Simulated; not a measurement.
Species: Es3.5+. Configuration: [Hg] 5f(up 5.5, down 5.5) 6p(up 2.25, down 2.25) (fractional occupations, a model configuration).

Calculated with a radial shooting solver on a logarithmic mesh with Libxc functionals: scalar-relativistic Kohn-Sham, r2SCAN, spin-polarised, spherical densities, finite nucleus; meta-GGA in the generalised Kohn-Sham scheme; Fermi nuclear charge, rms radius 5.85 fm (estimated from 0.836 A^(1/3) + 0.57 fm).

Energy parts (eV):
part                       energy
total                  -919612.96
kinetic                1117624.62
electron-nucleus      -2358068.58
Hartree                 335502.37
exchange-correlation    -14671.37

Orbitals (lengths in bohr, moments of r in powers of bohr; r(90%) holds 90 % of the orbital's charge):
orbital  occ.  eigenvalue (eV)   <1/r>  r(90%)
1s          2        -139171.6   140.8  0.0228
2s          2        -26849.70   33.28  0.0802
2p          6        -21686.68   26.56  0.0799
3s          2        -6976.450   12.18   0.194
3p          6        -5563.116   10.32   0.207
3d         10        -4469.345   9.472   0.195
4s          2        -1884.744   5.331   0.406
4p          6        -1423.222   4.600   0.445
4d         10        -1004.388   4.147   0.471
4f         14        -578.7592   3.804   0.476
5s          2        -458.1205   2.446   0.817
5p          6        -311.6151   2.086   0.932
5d         10        -168.8479   1.754    1.10
6s          2         -93.6373   1.046    1.80
6p        4.5         -58.5566  0.8240    2.24
5f         11         -38.8726   1.208    1.74

The highest occupied level is 5f at -38.873 eV. Summed over all electrons, <r^2> = 45.99 bohr^2, which gives a Langevin (diamagnetic) susceptibility term of -36.4 x 10^-6 cm^3/mol.

The calculation behind this needed 0.42 s of wall time on one thread (processor not recorded).
